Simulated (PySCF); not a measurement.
This PySCF input asks for the NMR shieldings of `C[C@@H]1C=C[C@H](C#N)[CH2][GeH2]1`, C7H11GeN; the geometry comes from GFN2-xTB.

```python
import basis_set_exchange as bse
import numpy as np
from pyscf import gto, dft
from pyscf.prop import nmr

atoms = """
C     2.737453    0.367568    0.067328
C     1.241153    0.285454    0.336544
C     0.733645   -1.118722    0.318401
C    -0.548792   -1.435351    0.436569
C    -1.620816   -0.385239    0.565688
C    -2.912378   -0.997287    0.760272
N    -3.939129   -1.485523    0.883087
C    -1.672505    0.508222   -0.692681
Ge    0.111940    1.338719   -0.944260
H     2.971389   -0.058333   -0.906706
H     3.297012   -0.177821    0.826468
H     3.070171    1.404449    0.072214
H     1.037186    0.712765    1.327904
H     1.468705   -1.901929    0.194015
H    -0.873912   -2.465453    0.419040
H    -1.412134    0.248318    1.440291
H    -2.459301    1.254448   -0.580554
H    -1.930239   -0.109329   -1.553826
H     0.108304    2.809805   -0.606758
H     0.587101    1.215917   -2.366072
"""
names = dict.fromkeys(["C", "N", "Ge", "H"], "pcSseg-1")
basis = {el: gto.basis.parse(bse.get_basis(n, elements=[el], fmt="nwchem")) for el, n in names.items()}
mol = gto.M(atom=atoms, basis=basis, charge=0, verbose=0)
mf = dft.RKS(mol, xc="PBE0")
mf.grids.level = 2
mf.grids.alignment = dft.numint.BLKSIZE   # the property module wants whole blocks of grid points
mf.conv_tol = 1e-9
mf.kernel()

calc = nmr.RKS(mf)   # GIAO
C = mf.mo_coeff
Co = C[:, mf.mo_occ > 0]
resp = mf.gen_response(singlet=True, hermi=2)
def vind(x):   # induced exchange potential for any number of trial vectors
    d = np.einsum("pi,xij,qj->xpq", C, 2 * x.reshape(-1, C.shape[1], Co.shape[1]), Co, optimize=True)
    return np.einsum("xpq,pi,qj->xij", resp(d - d.transpose(0, 2, 1)), C, Co, optimize=True).ravel()
mo1, _ = nmr.rhf.solve_mo1(calc, with_cphf=vind)
sigma = calc.kernel(mo1)
for i, s in enumerate(sigma):   # ppm
    print("%2d %-2s %9.2f" % (i, mol.atom_pure_symbol(i), np.trace(s) / 3))
```

Task: What does it print?

Result: 
```
 0 C     168.17
 1 C     165.04
 2 C      40.71
 3 C      50.54
 4 C     161.29
 5 C      58.58
 6 N     -28.38
 7 C     170.98
 8 Ge   1476.23
 9 H      30.45
10 H      29.97
11 H      30.30
12 H      29.93
13 H      25.55
14 H      25.57
15 H      29.02
16 H      30.24
17 H      30.59
18 H      27.60
19 H      28.12
```

These numbers come from an equivalent density-fitted implementation of the same equations, which agrees with the script to about 0.01 ppm for H and up to a few tenths of a ppm for heavy atoms, so last digits may differ.

Relativistic effects, spin–orbit coupling among them, are left out; they matter for Ge and for the light atoms bonded to it.

Size and cost of the density-fitted run: 232 basis functions, 54 s wall time on 1 thread of an Arm Neoverse V2, shared host; peak memory 0.97 GiB.
